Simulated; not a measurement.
Reactions of CH7NO2Si, SMILES `OC(O)N[SiH3]`.

Calculated with an electronic-structure code (gas phase, PBE0-D4/def2-TZVP geometries, no zero-point term in ΔE). CBS: MP2 limit from def2 TZ/QZ plus the TZ coupled-cluster correction, frozen cores. This one scheme is used for every species. DFT in def2-TZVPP. def2 core potentials past Kr. For As, Ge, Se, Te outer-core shells are correlated without core-valence functions, which leaves a few kJ/mol of doubt a bond. Scalar relativity is left out up to krypton. Each species was taken in one conformer, which may not be the lowest.

```
                                                               reaction  HF/CBS(def2) (kJ/mol)  CCSD/CBS(def2) (kJ/mol)  r2SCAN-D4 (kJ/mol)
                `OC(O)N[SiH3]` + `CC1BC1` → `CC1([SiH3])BC1` + `NC(O)O`                     42                       26                  23
     `OC(O)N[SiH3]` + `CO[SiH](O)Cl` → `CO[Si](O)([SiH3])Cl` + `NC(O)O`                     64                       46                  37
                           `OC(O)N[SiH3]` + HCl → `OC(O)Cl` + `N[SiH3]`                     17                       17                  11
               `OC(O)N[SiH3]` + `ClC[TeH]` → `[SiH3][Te]CCl` + `NC(O)O`                     -8                      -20                 -23
                `OC(O)N[SiH3]` + `N[AsH2]` → `[SiH3]N[AsH2]` + `NC(O)O`                    -18                      -18                 -15
`OC(O)N[SiH3]` + `O[SiH](F)[SiH3]` → `F[SiH]([SiH3])O[SiH3]` + `NC(O)O`                    -78                      -67                 -64
        `OC(O)N[SiH3]` + `C[BH][GeH3]` → `C[BH][GeH2][SiH3]` + `NC(O)O`                     32                       14                   8
                   `OC(O)N[SiH3]` + `C[SeH]` → `C[Se]C(O)O` + `N[SiH3]`                     21                        6                   4
```

Problem. Give the CCSD(T)/CBS values in the same order. (Best estimate.)

Solution. Computed: 22, 43, 16, -22, -18, -65, 12, 3 kJ/mol.

Largest T1 diagnostic: 0.013, for `F[SiH]([SiH3])O[SiH3]`.

Wall times of runs on species here (2 to 14 atoms): PBE0-D4/def2-TZVPP single point (19 runs), 0.2 to 6.5 s each on 2 to 4 threads, plus one NVIDIA H100 GPU for one of the runs; CCSD(T)/def2-TZVPP single point (19 runs), 0.25 s to 6 min each on 2 to 4 threads, plus one NVIDIA H100 GPU for 2 of the runs. They ran on various AMD EPYC, Arm Neoverse and Intel Xeon processors (where recorded). Some hosts and some GPUs were shared with other jobs. The program was a development build.
